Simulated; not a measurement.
Born–Oppenheimer molecular dynamics of BCl$_{2}$FH$_{5}$N (10 atoms, charge 0, multiplicity 1). It starts at the highest image of a converged band, a first-order saddle point between two minima.

Level of theory: UKS PBE-D4/STO-3G.

```json
{
  "ensemble": "NVE (velocity Verlet)",
  "time step": "0.5 fs",
  "steps asked": "200",
  "starting velocities drawn for": "300 K",
  "seed": "7453"
}
```

Frames 5 fs apart, positions in Å, forces in eV/Å.

Velocities at 35.0 fs (Å/ps):

```
B -7.62 -6.70 0.37
H 29.73 24.35 -14.06
Cl 0.14 0.71 1.04
Cl -0.47 0.25 -0.60
H 5.58 22.79 0.16
N -1.18 -2.98 -0.72
H 31.82 29.62 -9.10
F 2.35 -0.42 0.48
H 1.01 13.04 -0.56
H -2.76 -2.17 4.99
```

```xyz
10
Properties=species:S:1:pos:R:3:forces:R:3 time_fs=35.0 energy_less_start_eV=0.005 T=296
B -1.083 -0.308 -0.501 0.89 -0.22 0.05
H 1.232 1.624 -1.283 -0.04 -0.08 0.33
Cl -0.751 -0.892 -2.166 0.04 -0.11 0.36
Cl -2.210 1.027 -0.244 -0.54 0.48 0.11
H 1.286 0.137 0.884 -0.84 -0.58 0.11
N -0.352 -0.796 0.658 -0.57 -0.63 -0.82
H 1.449 1.367 -0.594 0.27 0.15 -0.28
F 2.069 0.742 0.782 0.39 0.47 -0.19
H 0.028 -1.793 0.544 -0.19 0.70 0.39
H -0.924 -0.682 1.547 0.60 -0.18 -0.05
10
Properties=species:S:1:pos:R:3:forces:R:3 time_fs=40.0 energy_less_start_eV=-0.035 T=334
B -1.111 -0.342 -0.497 0.70 0.33 0.13
H 1.378 1.744 -1.325 -0.01 0.15 -0.08
Cl -0.750 -0.889 -2.160 0.04 -0.24 0.17
Cl -2.214 1.029 -0.246 -0.40 0.18 0.10
H 1.210 0.181 0.893 0.99 0.68 -0.28
N -0.367 -0.808 0.649 -0.39 -0.11 -0.88
H 1.633 1.516 -0.655 0.10 -0.29 0.28
F 2.084 0.743 0.783 -1.30 -0.64 0.01
H 0.060 -1.762 0.572 0.25 -0.23 0.02
H -0.866 -0.710 1.560 0.01 0.16 0.53
10
Properties=species:S:1:pos:R:3:forces:R:3 time_fs=45.0 energy_less_start_eV=-0.019 T=319
B -1.124 -0.369 -0.491 0.14 0.93 0.01
H 1.538 1.881 -1.341 0.14 0.09 0.01
Cl -0.749 -0.888 -2.152 0.06 -0.35 -0.06
Cl -2.221 1.033 -0.248 -0.18 -0.15 0.09
H 1.222 0.285 0.858 -1.29 -0.69 -0.05
N -0.389 -0.825 0.630 -0.03 -0.81 1.17
H 1.825 1.617 -0.698 -0.16 -0.27 0.22
F 2.090 0.742 0.783 1.15 0.77 -0.25
H 0.126 -1.746 0.603 0.04 0.16 -0.34
H -0.769 -0.708 1.623 0.13 0.31 -0.80
10
Properties=species:S:1:pos:R:3:forces:R:3 time_fs=50.0 energy_less_start_eV=-0.024 T=324
B -1.133 -0.376 -0.485 0.04 1.01 -0.11
H 1.738 2.031 -1.334 0.30 -0.25 0.44
Cl -0.748 -0.889 -2.146 0.03 -0.38 -0.12
Cl -2.229 1.036 -0.249 -0.08 -0.29 0.13
H 1.136 0.338 0.792 1.37 0.50 -0.13
N -0.410 -0.854 0.623 0.74 -0.72 -0.39
H 1.975 1.663 -0.707 -0.34 0.08 -0.16
F 2.099 0.744 0.781 -1.43 -0.42 -0.21
H 0.213 -1.707 0.567 -0.30 0.28 -0.08
H -0.671 -0.634 1.599 -0.34 0.20 0.64
10
Properties=species:S:1:pos:R:3:forces:R:3 time_fs=55.0 energy_less_start_eV=-0.007 T=307
B -1.139 -0.362 -0.480 0.45 0.39 0.07
H 1.984 2.156 -1.284 0.03 -0.11 0.02
Cl -0.746 -0.892 -2.139 -0.02 -0.30 -0.12
Cl -2.238 1.037 -0.250 -0.14 -0.14 0.19
H 1.178 0.427 0.699 -1.44 -0.59 -0.13
N -0.424 -0.889 0.617 -0.69 1.24 0.35
H 2.071 1.695 -0.697 -0.01 -0.01 0.24
F 2.101 0.745 0.776 1.35 0.65 -0.17
H 0.264 -1.656 0.513 0.26 -0.52 0.19
H -0.616 -0.542 1.606 0.19 -0.61 -0.64
10
Properties=species:S:1:pos:R:3:forces:R:3 time_fs=60.0 energy_less_start_eV=0.013 T=288
B -1.137 -0.339 -0.475 0.52 -0.14 -0.23
H 2.240 2.238 -1.207 -0.07 0.00 -0.14
Cl -0.744 -0.897 -2.134 -0.07 -0.17 -0.02
Cl -2.247 1.038 -0.249 -0.20 0.04 0.23
H 1.125 0.460 0.596 1.25 0.25 0.27
N -0.443 -0.912 0.610 0.69 -0.04 -0.70
H 2.165 1.742 -0.652 0.16 -0.06 0.34
F 2.107 0.750 0.768 -1.36 -0.22 -0.51
H 0.314 -1.653 0.500 -0.74 0.42 0.10
H -0.544 -0.544 1.574 -0.18 -0.08 0.65
10
Properties=species:S:1:pos:R:3:forces:R:3 time_fs=65.0 energy_less_start_eV=-0.001 T=302
B -1.124 -0.318 -0.475 0.22 -0.23 -0.30
H 2.477 2.287 -1.125 -0.21 -0.25 0.23
Cl -0.743 -0.904 -2.129 -0.04 -0.07 -0.05
Cl -2.258 1.038 -0.246 -0.11 0.06 0.21
H 1.180 0.497 0.520 -0.88 -0.35 -0.15
N -0.457 -0.927 0.599 -0.11 1.17 0.87
H 2.298 1.804 -0.564 0.32 0.19 -0.08
F 2.105 0.755 0.755 0.75 0.38 -0.02
H 0.279 -1.640 0.496 0.44 -0.79 -0.36
H -0.510 -0.594 1.601 -0.36 -0.11 -0.35
10
Properties=species:S:1:pos:R:3:forces:R:3 time_fs=70.0 energy_less_start_eV=-0.050 T=348
B -1.106 -0.302 -0.480 -0.25 -0.08 -0.08
H 2.680 2.314 -1.033 -0.08 -0.02 0.13
Cl -0.742 -0.911 -2.124 0.03 -0.02 -0.19
Cl -2.270 1.039 -0.243 0.09 -0.04 0.14
H 1.167 0.490 0.449 0.55 0.09 0.22
N -0.466 -0.931 0.596 1.01 -0.24 0.10
H 2.488 1.871 -0.450 0.08 -0.08 -0.07
F 2.106 0.763 0.740 -0.60 -0.05 -0.26
H 0.245 -1.709 0.435 -0.65 0.50 0.16
H -0.554 -0.661 1.608 -0.20 -0.05 -0.15
10
Properties=species:S:1:pos:R:3:forces:R:3 time_fs=75.0 energy_less_start_eV=-0.042 T=341
B -1.093 -0.288 -0.487 -0.47 -0.08 0.32
H 2.870 2.347 -0.921 0.17 0.29 -0.17
Cl -0.741 -0.918 -2.120 0.09 0.02 -0.31
Cl -2.281 1.039 -0.238 0.27 -0.14 0.06
H 1.195 0.476 0.396 0.15 0.02 0.07
N -0.464 -0.932 0.595 -0.16 0.80 -0.72
H 2.691 1.912 -0.342 -0.28 -0.37 0.12
F 2.104 0.771 0.724 -0.09 -0.02 0.04
H 0.138 -1.751 0.394 0.37 -0.52 0.23
H -0.643 -0.731 1.598 -0.05 0.00 0.36
10
Properties=species:S:1:pos:R:3:forces:R:3 time_fs=80.0 energy_less_start_eV=-0.008 T=308
B -1.090 -0.276 -0.489 -0.53 -0.19 0.05
H 3.080 2.402 -0.792 0.05 -0.13 0.27
Cl -0.740 -0.925 -2.119 0.07 0.14 -0.29
Cl -2.291 1.039 -0.233 0.33 -0.12 0.03
H 1.228 0.460 0.352 -0.42 -0.17 -0.17
N -0.460 -0.926 0.586 0.04 -0.26 0.92
H 2.850 1.911 -0.260 -0.21 0.06 -0.33
F 2.102 0.780 0.708 0.53 0.13 0.31
H 0.060 -1.833 0.414 -0.12 0.46 0.13
H -0.744 -0.811 1.611 0.28 0.08 -0.92
10
Properties=species:S:1:pos:R:3:forces:R:3 time_fs=85.0 energy_less_start_eV=0.049 T=253
B -1.099 -0.269 -0.489 -0.27 -0.51 -0.23
H 3.310 2.448 -0.625 -0.18 -0.37 0.22
Cl -0.738 -0.932 -2.119 -0.01 0.27 -0.17
Cl -2.298 1.038 -0.227 0.28 -0.05 0.02
H 1.228 0.424 0.294 0.90 0.35 0.46
N -0.456 -0.921 0.583 0.03 -0.08 -0.59
H 2.951 1.901 -0.231 0.02 0.28 -0.20
F 2.103 0.790 0.695 -0.79 -0.37 -0.36
H -0.018 -1.861 0.453 0.31 -0.02 -0.32
H -0.810 -0.851 1.543 -0.31 0.51 1.18
10
Properties=species:S:1:pos:R:3:forces:R:3 time_fs=90.0 energy_less_start_eV=0.091 T=214
B -1.113 -0.273 -0.493 0.02 -0.63 -0.13
H 3.520 2.446 -0.435 0.05 0.09 -0.20
Cl -0.736 -0.936 -2.121 -0.06 0.28 -0.18
Cl -2.303 1.036 -0.222 0.21 -0.01 -0.02
H 1.296 0.413 0.280 -1.20 -0.59 -0.54
N -0.455 -0.917 0.582 -1.09 0.40 1.21
H 3.037 1.920 -0.218 -0.16 -0.18 0.29
F 2.102 0.797 0.681 1.24 0.58 0.56
H -0.037 -1.871 0.436 0.14 0.16 0.06
H -0.881 -0.801 1.569 0.83 -0.11 -1.04
```

Of the whole run (100 fs, mean temperature of the second half 287 K): The conserved energy stayed within 0.14 meV per atom of its start (net change 0.12 meV per atom), so the integration is sound. A run of 0.1 ps of so small a system gives no equilibrium averages. The orbitals stay closed-shell, which can raise the energy where a bond breaks towards radicals; this wasn't checked here. Limits of this set-up: minimal basis.

The run took 9.1 min on 1 thread of Intel(R) Xeon(R) Processor @ 2.70GHz (shared host), peak memory 0.12 GiB.
